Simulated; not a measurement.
Problem. Mc, configuration [Rn] 5f14 6d10 7s2 7p1 6f2 (a chosen configuration; the ground configuration is not known). Method: Dirac Kohn-Sham, RPBE, spin-unpolarised, spherical densities, point nucleus; open shells are shared between the two j in proportion to 2j + 1; computed with a radial shooting solver on a logarithmic mesh with Libxc functionals.

Spin-orbit splittings of the eigenvalues, e(l+1/2) - e(l-1/2), with zeta = 2 splitting/(2l+1) and mean radii in bohr:

| shell | occ. | splitting (eV) | zeta (eV) | <r> j=l-1/2 | <r> j=l+1/2 |
|---|---|---|---|---|---|
| 2p | 6 | 12760 | 8506 | 0.02917 | 0.04326 |
| 3p | 6 | 3104 | 2069 | 0.09337 | 0.1185 |
| 3d | 10 | 505.3 | 202.1 | 0.1008 | 0.1075 |
| 4p | 6 | 892.5 | 595.0 | 0.2129 | 0.2584 |
| 4d | 10 | 138.0 | 55.20 | 0.2495 | 0.2612 |
| 4f | 14 | 40.96 | 11.70 | 0.2401 | 0.2456 |
| 5p | 6 | 260.3 | 173.5 | 0.4347 | 0.5225 |
| 5d | 10 | 35.69 | 14.28 | 0.5491 | 0.5742 |
| 5f | 14 | 7.921 | 2.263 | 0.6505 | 0.6658 |
| 6p | 6 | 57.99 | 38.66 | 0.9135 | 1.137 |
| 6d | 10 | ? | ? | 1.408 | 1.502 |
| 6f | 2 | 0.003632 | 0.001038 | 10.11 | 10.17 |
| 7p | 1 | 7.012 | 4.674 | 2.319 | 3.039 |

Estimate the 6d splitting.

Solution. 4.988 eV (zeta = 1.995 eV).

Timing: the calculation behind this took 0.3 s of wall time on one thread (processor not recorded).
